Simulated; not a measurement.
Input (BHLYP/def2-TZVPD):

Input:
```yaml
crystal:
  periodic: [false, false, false]
  atoms:
    - {symbol: Br, position_ang: [-0.00000000, -0.00000000, -0.04054719]}
    - {symbol: H, position_ang: [0.00000000, 0.00000000, 1.41915152]}
basis:
  gaussian:
    orbitals: def2-TZVPD
hamiltonian:
  xc: {name: BHLYP}
total_charge: 1
magnetization: {spin_polarized: true, initial_magnetization: 1}
output: {forces: true}
```

Output:

```
WARN dft: RAYON_NUM_THREADS=1 ignored (pool sized by the plan → 1); use --threads N
Functional definition: BHLYP
integrals: 0.01 GiB planned
547 factors; their error is unknown
mean field: 0.20 GiB planned
mean field evaluation 1: about -70049.7692 eV, gradient 1.0e1 eV
mean field evaluation 2: about -70050.0796 eV, gradient 7.7e0 eV
mean field evaluation 4: about -70050.1908 eV, gradient 1.7e-1 eV
mean field evaluation 8: about -70050.8412 eV, gradient 8.0e-3 eV
mean field evaluation 16: about -70050.8412 eV, gradient 6.9e-5 eV
mean field -70050.84117255 eV, -2574.3209309257 hartree, gradient 6.9e-5 eV, S^2 0.754161; 0 other end points of the search recorded, 0 dependent functions left out
the calculation of the forces begins
reference -70050.84127857 eV, -2574.3209348217 hartree; 18, 17 occupied and 48, 49 virtual orbitals, 547 factors
Total energy: -70050.84127857 eV, -2574.3209348217 hartree
Atom 0 at    -0.000000    -0.000000    -0.040547 Å, force     0.000000    -0.000000     0.306105 eV/Å
Atom 1 at     0.000000     0.000000     1.419152 Å, force     0.000000     0.000000    -0.306105 eV/Å
Dipole moment:    -0.000000    -0.000000     0.307913 e Å
```
